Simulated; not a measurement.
A nudged elastic band was laid between two geometries of AlCl2H4N + H2O (11 atoms, charge 0, multiplicity 1).

Theory: RKS r2SCAN-D4/cc-pVDZ.

```yaml
movable_images: 7
climbing_image: yes
spring: 5.0 eV/Å²
optimiser: quadratic models (default)
start_path: through a guess of the saddle point
force_threshold: 0.05 eV/Å
iteration_limit: 60
end_points: relaxed
```

Initial state:

```xyz
11
Properties=species:S:1:pos:R:3
Al -0.605 0.578 -1.127
H 0.775 1.193 -1.606
Cl -0.811 -1.578 -1.452
Cl -2.413 1.689 -1.505
H 0.306 -0.048 1.117
N -0.504 0.570 0.885
H 2.319 -0.973 0.220
O 1.574 -1.301 0.747
H -1.340 0.175 1.324
H -0.349 1.489 1.307
H 1.047 -1.794 0.088
```

Final state:

```xyz
11
Properties=species:S:1:pos:R:3
Al -0.814 0.346 -0.760
H 1.021 0.576 -1.382
Cl -1.226 -1.634 -1.432
Cl -1.312 2.006 -1.994
H 0.930 -0.461 1.109
N -0.727 0.491 1.055
H 1.255 0.078 -0.794
O 1.681 -0.915 0.649
H -1.380 -0.099 1.575
H -0.767 1.421 1.474
H 1.338 -1.810 0.499
```

Q: Which bonds break or form, and what moves?

A: Bonds broken: H5–N6, H7–O8. Bonds formed: H2–H7, H5–O8. AlCl2H4N + H2O becomes AlCl2H2N + H2 + H2O.

Q: Give the energies along the band, and the barrier.

A: It converged. The highest image is number 6 of 0 to 8, 108.2 kJ/mol above the first end and 3.8 kJ/mol above the last; the last end lies 104.4 kJ/mol above the first. A vibrational analysis at the climbing image gives one clearly imaginary mode, 344i cm⁻¹: a first-order saddle point. The orbitals stay closed-shell, which can raise the energy where a bond breaks towards radicals; this wasn't checked here.

```tsv
image	path coordinate (Å)	energy (kJ/mol)	H5–N6 (Å)	H7–O8 (Å)	H2–H7 (Å)
0	0.00	0.0	1.04	0.97	3.23
1	0.49	0.5	1.04	0.97	2.71
2	0.98	2.1	1.04	0.97	2.24
3	1.47	4.5	1.04	0.98	1.90
4	1.95	13.5	1.06	0.99	1.58
5	2.44	63.2	1.21	1.07	1.25
6	2.93	108.2	1.63	1.38	0.93
7	3.23	105.8	1.79	1.63	0.84
8	3.52	104.4	1.91	1.80	0.81
```

Q: What is the geometry of the highest image?

A: 
```xyz
11
Properties=species:S:1:pos:R:3:forces:R:3
Al -0.734 0.385 -0.852 0.01 0.00 0.00
H 1.000 0.442 -1.232 0.00 0.00 0.00
Cl -1.262 -1.596 -1.484 0.00 0.00 0.00
Cl -1.446 2.078 -1.934 0.00 0.00 0.00
H 0.770 -0.385 1.049 0.00 -0.01 0.00
N -0.659 0.403 1.012 0.00 -0.01 0.00
H 1.314 -0.077 -0.532 0.00 0.00 0.01
O 1.645 -0.765 0.623 0.01 0.01 0.00
H -1.420 -0.115 1.460 0.00 0.00 0.00
H -0.635 1.319 1.468 0.00 0.00 0.00
H 1.427 -1.691 0.421 -0.01 0.00 0.00
```

Q: What are the harmonic wavenumbers there?

A: 344i, 48, 125, 146, 216, 259, 325, 409, 439, 510, 555, 604, 643, 674, 716, 798, 998, 1214, 1383, 1555, 1616, 1695, 2203, 2605, 3486, 3570, 3761 cm⁻¹.

The band took 26 iterations and of the order of 50 core-minutes.

Time of the run: 14 min on 4 threads of Arm Neoverse N1, with other jobs on the host, peak memory 0.24 GiB.
